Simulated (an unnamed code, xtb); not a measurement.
One start relaxed at several levels (xtb for GFN2-xTB, else the unnamed code in def2-TZVP; the unnamed code runs restricted): Cu2Br2, start arrangement: cis-bent.

```xyz
4

Cu    -0.3501    -1.6711    -0.1699
Cu     0.4658     0.0582     1.6504
Br    -0.8551    -0.8836    -2.5191
Br     0.7394     2.4965     1.0387
```
Charge 0, spin multiplicity 1.

The start has about C2v symmetry, which a relaxation tends to keep; saddle points are then followed down their imaginary modes, and whether a run stops on one can hang on numerical noise. Bonds are judged by distance (1.2 times the sum of covalent radii, 1.32 for bridging hydrogen, 1.5 where pieces are held stiffly; atoms across a flat four-ring of two O, N, S or halogen bridges, and doubly bridged s-block atoms, are not joined).

```json
[
 {"level": "GFN2-xTB", "first stationary point": "saddle of order 1 or more (36i, 20i cm⁻¹; values under 20i may be noise)", "lowering from it (kcal/mol)": "38.3", "final structure": "planar, 4 bonds (2 Br with 2 neighbours, 2 Cu with 2 neighbours)", "point group": "D2h", "Br–Cu bonds (Å)": "2.325", "lowest mode (cm⁻¹)": "71", "rough cost (core-s, shared machine)": "-"},
 {"level": "B3LYP (VWN5)-D3(BJ)", "first stationary point": "saddle of order 2, 54i, 46i cm⁻¹", "lowering from it (kcal/mol)": "48.1", "final structure": "planar, 4 bonds (2 Br with 2 neighbours, 2 Cu with 2 neighbours)", "point group": "D2h", "Br–Cu bonds (Å)": "2.409", "lowest mode (cm⁻¹)": "65", "rough cost (core-s, shared machine)": "500"}
]
```
